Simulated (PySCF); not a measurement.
# Correlation energy of At⁷⁵⁺ (astatine, charge +75)

Starting occupation: [Ne]. Computed with PySCF 2.14 in an even-tempered Gaussian basis (16 s from 16 bohr⁻², ratio 2.6; 14 p from 21 bohr⁻², ratio 2.6; 6 d from 21 bohr⁻², ratio 2.8; 3 f from 440 bohr⁻², ratio 2.8), with X2C-1e with screened-nucleus spin-orbit coupling, Gaussian nucleus. Frozen: 1s2; 8 electrons correlated; the 50 highest virtual spinors left out.

MP2 pair energies summed by pair of shells (mhartree):

```
       pair   energy  share (%)
2p1/2-2p3/2  -110.87       32.6
2p3/2-2p3/2  -102.59       30.2
2p3/2-2s1/2   -54.26       16.0
2p1/2-2s1/2   -30.83        9.1
2p1/2-2p1/2   -26.44        7.8
2s1/2-2s1/2   -14.85        4.4
```

Total MP2 correlation energy: -339.83 mhartree.

The virtual space was cut to 52 spinors, which keep -280.36 of the -339.83 mhartree of MP2 correlation.

```csv
level,correlation energy (mhartree)
CCSD,-281.08
(T),-0.01
CCSD(T),-281.09
```

Diagnostics: T1 = 1.4e-05, largest double amplitude 0.002.

Cost of the coupled-cluster step: roughly 18 core-seconds, for 8 occupied and 52 virtual spinors.

Iterations:

```
Init t2, MP2 energy = -0.28035938694434
CCSD nocc = 8, nmo = 60
Init t2, MP2 energy = -0.28035938694434
Init E_corr(GCCSD) = -0.28035938694434
cycle = 1  E_corr(GCCSD) = -0.281070001913225  dE = -0.000710614969  norm(t1,t2) = 9.16545e-05
cycle = 2  E_corr(GCCSD) = -0.281082090233681  dE = -1.20883205e-05  norm(t1,t2) = 1.52431e-06
cycle = 3  E_corr(GCCSD) = -0.281082241111029  dE = -1.50877348e-07  norm(t1,t2) = 3.40609e-08
cycle = 4  E_corr(GCCSD) = -0.28108224092502  dE = 1.86009597e-10  norm(t1,t2) = 1.50283e-10
GCCSD converged
E(GCCSD) = -15118.54233991497  E_corr = -0.2810822409250195
```

The coupled-cluster values are those of the cut space; adding the MP2 remainder, -59.47 mhartree, estimates the full space.

At this charge the one-electron X2C treatment keeps the bare 1/r₁₂, with no two-electron picture change or Breit term. The effect here is smaller than on the frozen 1s shell.
